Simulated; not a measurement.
Reaction (substitution at a C–C bond): `COC(C)(F)F` + `O[AsH][SiH3]` → `CO[AsH][SiH3]` + `COC(F)F`

Gas-phase electronic energies from the program, PBE0-D4/def2-TZVP geometries. CBS: MP2 limit from def2 TZ/QZ plus the TZ coupled-cluster correction, frozen cores. Functionals use def2-TZVPP. B3LYP here is the variant with VWN-RPA as its local correlation; programs differ in this. For As outer-core shells are correlated without core-valence functions, which leaves a few kJ/mol of doubt a bond. Scalar relativity is left out up to krypton. Each species was taken in one conformer, which may not be the lowest.

```csv
level,ΔE (kJ/mol),difference from CCSD(T)/CBS
PBE-D4,68.8,-6.8
r2SCAN-D4,75.6,0.0
PBE0-D4,72.1,-3.5
B3LYP-D4,66.0,-9.6
ωB97X-V,72.5,-3.1
ωB97M-V,75.6,0.0
B2PLYP,68.1,-7.5
PBE,68.0,-7.6
r2SCAN,75.5,-0.1
PBE0,71.6,-4.0
B3LYP,64.8,-10.8
HF/def2-TZVPP,63.7,-11.9
MP2/def2-TZVPP,73.9,-1.7
SCS-MP2/def2-TZVPP,69.0,-6.6
CCSD/def2-TZVPP,71.3,-4.3
CCSD(T)/def2-TZVPP,71.7,-3.9
HF/def2-QZVPP,63.5,-12.1
MP2/def2-QZVPP,76.1,0.5
SCS-MP2/def2-QZVPP,71.3,-4.3
HF/CBS(def2),63.5,-12.1
MP2/CBS(def2),77.8,2.2
CCSD/CBS(def2),75.2,-0.4
CCSD(T)/CBS,75.6,0
```

Largest T1 diagnostic among the species: 0.012.

In def2-TZVPP, CCSD(T) changes the Hartree–Fock value by +8.0 kJ/mol (the triples alone add +0.4 kJ/mol) and MP2 changes it by +10.2 kJ/mol. From PBE to PBE0 (25 % exact exchange), in def2-TZVPP and without D4, ΔE moves by +3.6 kJ/mol.

CCSD(T)/CBS has its own doubt, a few kJ/mol and more with outer-core shells, so smaller differences from it don't rank the levels.

Wall times of runs on species here (8 to 12 atoms): PBE-D4/def2-TZVPP single point (4 runs), 2.1 to 5.5 s each on 2 to 4 threads; PBE0-D4/def2-TZVP vibrational analysis (3 runs), 47 s to 13 min each on 2 threads, plus one NVIDIA H100 GPU for one of the runs. They ran on various AMD EPYC and Arm Neoverse processors (where recorded). Some hosts and some GPUs were shared, so the times are rough. The program was a development build.
